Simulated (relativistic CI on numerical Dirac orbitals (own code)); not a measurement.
**One change at a time: Fr82+**

Base calculation: Dirac-Coulomb-Breit CI, KLI orbitals optimised for each configuration, model QED (radiative potential, 1s self-energy scaled to tabulated hydrogen-like ionisation energies), unscaled Slater integrals.

Configuration list (outside the closed core 1s2): 2s2 2p, 2s 2p2, 2p3, 2s2 3s, 2p2 3s, 2s2 3p, 2p2 3p, 2p2 3d, 2s2 3d, 2s 2p 3s, 2s 2p 3p, 2s 2p 3d, 2s2 4s, 2s2 4p, 2s2 4d, 2s2 4f. Levels of other configurations are missing.

Variants: (1) valence Slater integrals scaled by 0.9; (2) Breit term removed; (3) QED terms removed. Shifts of the energy above 2s2 2p 2P°_1/2, in eV, for the lowest level and the first level of each name with at least 55 % of one term (blank where a level changes its place among those of its configuration and J or its character, or is not in the variant):

```csv
Level,Base,Δ(1),Δ(2),Δ(3)
2s2 2p 2P°_1/2,0.0,0.0,0.0,0.0
2s2 2p 2P°_3/2,3118.7,+1.3,+34.9,-0.6
2s 2p2 4P_3/2,3378.9,+7.9,+1.6,+31.1
2s 2p2 2D_5/2,3422.3,+1.7,+20.5,+31.1
2s 2p2 2P_1/2,3518.0,-6.1,+0.7,+31.2
2s 2p2 2D_3/2,3518.8,-7.0,+10.4,+31.2
2s 2p2 4P_5/2,6515.9,+5.7,+47.1,+29.9
2s 2p2 2S_1/2,6654.4,-6.3,+28.4,+30.0
2s 2p2 2P_3/2,6655.0,-7.5,+39.9,+30.0
2p3 4S°_3/2,6948.7,+3.6,+6.6,+62.4
2p3 2D°_5/2,6970.7,-0.3,+23.8,+62.4
2p3 2P°_1/2,7046.0,-5.7,+1.0,+62.4
2s2 3s 2S_1/2,15679.0,+2.0,+51.4,-4.3
2s2 3p 2P°_1/2,15796.7,+2.3,+42.3,+5.5
2s 2p 3s 4P°_1/2,15925.6,+3.7,+20.4,+27.1
2s 2p 3s 4P°_3/2,15958.2,-0.2,+29.9,+27.3
2s 2p 3s 2P°_1/2,16001.1,-4.1,+24.8,+27.0
2s 2p 3p 4D_1/2,16024.2,+5.4,+11.3,+36.8
2s2 3p 2P°_3/2,16717.5,+1.6,+52.5,+4.7
2s2 3d 2D_3/2,16785.6,+1.6,+58.0,+6.8
2s 2p 3d 4F°_3/2,17017.4,+4.4,+22.9,+38.4
2s2 3d 2D_5/2,17024.3,+0.4,+56.7,-6.9
```

At this charge energies of transitions that change n are usually good to better than 1 %, and those within a shell (Δn = 0) to a few per cent.

Ionisation energy from the two ground configurations alone: base 27586 eV; Breit term removed 27646.7 eV; QED terms removed 27592 eV. The NIST ASD value (theoretical) is 27590 eV.

LS names give the leading component of a level, which can be under half, so a name can repeat, a term be missing and a line seem to break the LS rules.

Cost: 4 timed runs behind this took 0.23 to 0.53 s of wall time each, on one thread (processor not recorded).
